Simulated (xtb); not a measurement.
xtb input (GFN2-xTB):

```bash
xtb mol.xyz --gfn 2 --ohess tight --chrg 1 --uhf 1
```
mol.xyz:
```
4

Ga     0.01474325     0.03065082    -0.01890170
H      0.65794218    -0.44375976     1.38721385
H     -0.32167517     1.53339028    -0.27646727
H     -0.36626991    -1.08701379    -1.08351736
```

Output:

```
-----------------------------------------------------------
     |                   =====================                   |
     |                           x T B                           |
     |                   =====================                   |
     |                         S. Grimme                         |
     |          Mulliken Center for Theoretical Chemistry        |
     |                    University of Bonn                     |
      -----------------------------------------------------------

   xtb is free software: you can redistribute it and/or modify it under
   the terms of the GNU Lesser General Public License as published by
   the Free Software Foundation, either version 3 of the License, or
   (at your option) any later version.

   xtb is distributed in the hope that it will be useful,
   but WITHOUT ANY WARRANTY; without even the implied warranty of
   MERCHANTABILITY or FITNESS FOR A PARTICULAR PURPOSE.  See the
   GNU Lesser General Public License for more details.

   Cite this work as:
   * C. Bannwarth, E. Caldeweyher, S. Ehlert, A. Hansen, P. Pracht,
     J. Seibert, S. Spicher, S. Grimme, WIREs Comput. Mol. Sci., 2020, 11,
     e01493. DOI: 10.1002/wcms.1493

   for GFN2-xTB:
   * C. Bannwarth, S. Ehlert and S. Grimme., J. Chem. Theory Comput., 2019,
     15, 1652-1671. DOI: 10.1021/acs.jctc.8b01176
   for GFN1-xTB:
   * S. Grimme, C. Bannwarth, P. Shushkov, J. Chem. Theory Comput., 2017,
     13, 1989-2009. DOI: 10.1021/acs.jctc.7b00118
   for GFN0-xTB:
   * P. Pracht, E. Caldeweyher, S. Ehlert, S. Grimme, ChemRxiv, 2019, preprint.
     DOI: 10.26434/chemrxiv.8326202.v1
   for GFN-FF:
   * S. Spicher and S. Grimme, Angew. Chem. Int. Ed., 2020, 59, 15665-15673.
     DOI: 10.1002/anie.202004239

   for ALPB and GBSA implicit solvation:
   * S. Ehlert, M. Stahn, S. Spicher, S. Grimme, J. Chem. Theory Comput.,
     2021, 17, 4250-4261. DOI: 10.1021/acs.jctc.1c00471

   for ddCOSMO and CPCM-X implicit solvation:
   * M. Stahn, S. Ehlert, S. Grimme, J. Phys. Chem. A,
     2023, XX, XXXX-XXXX. DOI: 10.1021/acs.jpca.3c04382

   for DFT-D4:
   * E. Caldeweyher, C. Bannwarth and S. Grimme, J. Chem. Phys., 2017,
     147, 034112. DOI: 10.1063/1.4993215
   * E. Caldeweyher, S. Ehlert, A. Hansen, H. Neugebauer, S. Spicher,
     C. Bannwarth and S. Grimme, J. Chem. Phys., 2019, 150, 154122.
     DOI: 10.1063/1.5090222
   * E. Caldeweyher, J.-M. Mewes, S. Ehlert and S. Grimme, Phys. Chem. Chem. Phys.
     2020, 22, 8499-8512. DOI: 10.1039/D0CP00502A

   for sTDA-xTB:
   * S. Grimme and C. Bannwarth, J. Chem. Phys., 2016, 145, 054103.
     DOI: 10.1063/1.4959605

   in the mass-spec context:
   * V. Asgeirsson, C. Bauer and S. Grimme, Chem. Sci., 2017, 8, 4879.
[...]
     4   1 H    0.681 --     1 Ga   0.551
 ---------------------------------------------------------------------------

Topologies differ in total number of bonds
Writing topology from bond orders to xtbtopo.mol

molecular dipole:
                 x           y           z       tot (Debye)
 q only:       -0.007       0.016       0.004
   full:       -0.007       0.016       0.004       0.045
Refinement of some symmetry elements was terminated before convergence was reached.
Some symmetry elements may remain unidentified.
Molecule has the following symmetry elements: (C3) 3*(C2) (S3) 4*(sigma)
It seems to be the D3h point group
molecular quadrupole (traceless):
                xx          xy          yy          xz          yz          zz
 q only:       -1.711      -0.348       1.121       1.283       0.156       0.590
  q+dip:       -2.307      -0.469       1.511       1.731       0.209       0.796
   full:        0.362       0.074      -0.237      -0.272      -0.032      -0.125

           -------------------------------------------------
          |                Geometry Summary                 |
           -------------------------------------------------

      molecular mass/u    :       72.7468883
   center of mass at/Å    :       -0.0037557       0.0084494       0.0023525
  moments of inertia/u·Å² :        0.4195773E+01   0.4197059E+01   0.8392832E+01
rotational constants/cm⁻¹ :        0.4017766E+01   0.4016534E+01   0.2008575E+01

           -------------------------------------------------
          |               Frequency Printout                |
           -------------------------------------------------
 projected vibrational frequencies (cm⁻¹)
eigval :       -0.00    -0.00    -0.00    -0.00     0.00     0.00
eigval :      356.75   356.95   388.11  1056.40  1057.57  1164.76
 reduced masses (amu)
   1:  5.17   2:  1.95   3: 65.95   4: 66.29   5: 62.29   6:  1.98   7:  3.12   8:  3.12
   9:  3.86  10:  1.75  11:  1.75  12:  1.01
 IR intensities (km·mol⁻¹)
   1:  0.80   2:  0.24   3: 13.21   4: 13.24   5: 12.43   6:  0.30   7: 50.43   8: 49.81
   9: 17.02  10:153.79  11:151.95  12:  0.01
 Raman intensities (Ä⁴*amu⁻¹)
   1:  0.00   2:  0.00   3:  0.00   4:  0.00   5:  0.00   6:  0.00   7:  0.00   8:  0.00
   9:  0.00  10:  0.00  11:  0.00  12:  0.00
 output can be read by thermo (or use thermo option).
 writing <g98.out> molden fake output.
 recommended (thermochemical) frequency scaling factor: 1.0
           -------------------------------------------------
          |             Thermodynamic Functions             |
           -------------------------------------------------

d3h symmetry found (for desy threshold:  0.10E+00) used in thermo

          ...................................................
          :                      SETUP                      :
          :.................................................:
          :  # frequencies                           6      :
          :  # imaginary freq.                       0      :
          :  linear?                             false      :
          :  only rotor calc.                    false      :
          :  symmetry                              d3h      :
          :  rotational number                       6      :
          :  scaling factor                  1.0000000      :
          :  rotor cutoff                   50.0000000 cm⁻¹ :
          :  imag. cutoff                  -20.0000000 cm⁻¹ :
          :.................................................:

    mode    ω/cm⁻¹     T·S(HO)/kcal·mol⁻¹    T·S(FR)/kcal·mol⁻¹   T·S(vib)
   ------------------------------------------------------------------------
   ------------------------------------------------------------------------

   temp. (K)  partition function   enthalpy   heat capacity  entropy
                                   cal/mol     cal/K/mol   cal/K/mol   J/K/mol
 298.15  VIB   1.78                  694.668      5.484      3.476
         ROT   155.                  888.752      2.981     13.001
         INT   275.                 1583.420      8.465     16.477
         TR   0.600E+27             1481.254      4.968     38.752
         TOT                        3064.6740    13.4334    55.2286   231.0766

       T/K    H(0)-H(T)+PV         H(T)/Eh          T*S/Eh         G(T)/Eh
   ------------------------------------------------------------------------
    298.15    0.488387E-02    0.148634E-01    0.262409E-01   -0.113775E-01
   ------------------------------------------------------------------------

         :::::::::::::::::::::::::::::::::::::::::::::::::::::
         ::                  THERMODYNAMIC                  ::
         :::::::::::::::::::::::::::::::::::::::::::::::::::::
Note: The following floating-point exceptions are signalling: IEEE_DENORMAL
normal termination of xtb
         :: total free energy          -2.144093664325 Eh   ::
         ::.................................................::
         :: total energy               -2.132716196151 Eh   ::
         :: zero point energy           0.009979570548 Eh   ::
         :: G(RRHO) w/o ZPVE           -0.021357038723 Eh   ::
         :: G(RRHO) contrib.           -0.011377468174 Eh   ::
         :::::::::::::::::::::::::::::::::::::::::::::::::::::

optimized geometry written to: xtbopt.xyz

           -------------------------------------------------
          | TOTAL ENERGY               -2.132716196151 Eh   |
          | TOTAL ENTHALPY             -2.117852756735 Eh   |
          | TOTAL FREE ENERGY          -2.144093664325 Eh   |
          | GRADIENT NORM               0.000031836153 Eh/α |
          | HOMO-LUMO GAP               5.064075781482 eV   |
           -------------------------------------------------

------------------------------------------------------------------------
------------------------------------------------------------------------
 total:
 SCF:
 ANC optimizer:
 analytical hessian:
```
